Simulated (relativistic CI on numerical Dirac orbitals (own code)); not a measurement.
# What each ingredient does to the levels of Cm41+

Base calculation: Dirac-Coulomb-Breit CI, separate exchange-only KLI orbitals for each configuration, model QED, unscaled Slater integrals.

Configuration list (outside the closed core [Ar] 3d10): 4s²4p⁶4d¹⁰4f⁹, 4s²4p⁶4d⁹4f¹⁰, 4s²4p⁶4d¹⁰4f⁷5s², 4s²4p⁵4d¹⁰4f¹⁰, 4s4p⁶4d¹⁰4f¹⁰, 4p⁶4d¹⁰4f¹¹, 4p⁶4d¹⁰4f¹⁰5s. Levels of other configurations are missing.

Variants: (1) one mean potential for all configurations; (2) only the first configuration. Shifts of the energy above 4s²4p⁶4d¹⁰4f⁹ ⁶H°15/2, in cm⁻¹, for the lowest level and the first level of each name with at least 55 % of one term (blank where a level changes its place among those of its configuration and J or its character, or is not in the variant):

| Level | Base | Δ(1) | Δ(2) |
| --- | --- | --- | --- |
| 4s²4p⁶4d¹⁰4f⁹ ⁶H°15/2 | 0.0 | 0.0 | 0.0 |
| 4s²4p⁶4d¹⁰4f⁹ ⁶H°13/2 | 108334.4 | -669.5 | -152.3 |
| 4s²4p⁶4d¹⁰4f⁹ ⁴M°21/2 | 156313.5 | -416.3 | -134.7 |
| 4s²4p⁶4d¹⁰4f⁹ ⁴M°19/2 | 277919.8 | -1008.8 | -193.5 |
| 4s²4p⁶4d¹⁰4f⁹ ⁴P°1/2 | 290318.5 | -904.9 | +783.3 |

At this charge energies of transitions that change n are usually good to better than 1 %, and those within a shell (Δn = 0) to a few per cent.

Ionisation energy from the two ground configurations alone: base 1942.66 eV. The NIST ASD value (theoretical) is 1890 eV. The gap of more than 2 % comes from missing correlation, or from a tabulated value that is itself an estimate.

LS names give the leading component of a level, which can be under half, so a name can repeat, a term be missing and a line seem to break the LS rules.

Cost: 3 timed runs behind this took 0.17 to 1.6 s of wall time each, on one thread (processor not recorded).
